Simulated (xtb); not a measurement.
Cl₂F₄Ga₂, singlet, geometry from GFN2-xTB (such geometries of metal compounds can be far from the true shape).

xtb was given this input:
```
$ xtb mol.xyz --gfn 2 --chrg 0 --uhf 0 --json

# file mol.xyz
8

Ga     1.48853593    -0.00140692    -0.00941002
Ga    -1.48853593     0.00140692     0.00941002
Cl     0.00163966     1.67292292     0.00924832
F      2.46114585    -0.02111287     1.43230365
F      2.44287632     0.01647775    -1.46330522
Cl    -0.00163966    -1.67292292    -0.00924832
F     -2.44285519     0.00508666     1.46342443
F     -2.46116699    -0.00045154    -1.43242286
```

Question: What does this run give for the partial charges in atom order, dipole moment, HOMO-LUMO gap, total energy?

Answer: 
- partial charges in atom order: Ga1 0.21, Ga2 0.21, Cl3 0.17, F4 -0.19, F5 -0.19, Cl6 0.17, F7 -0.19, F8 -0.19
- dipole moment: 0.00 D
- HOMO-LUMO gap: 6.07 eV
- total energy: -30.823793 Ha
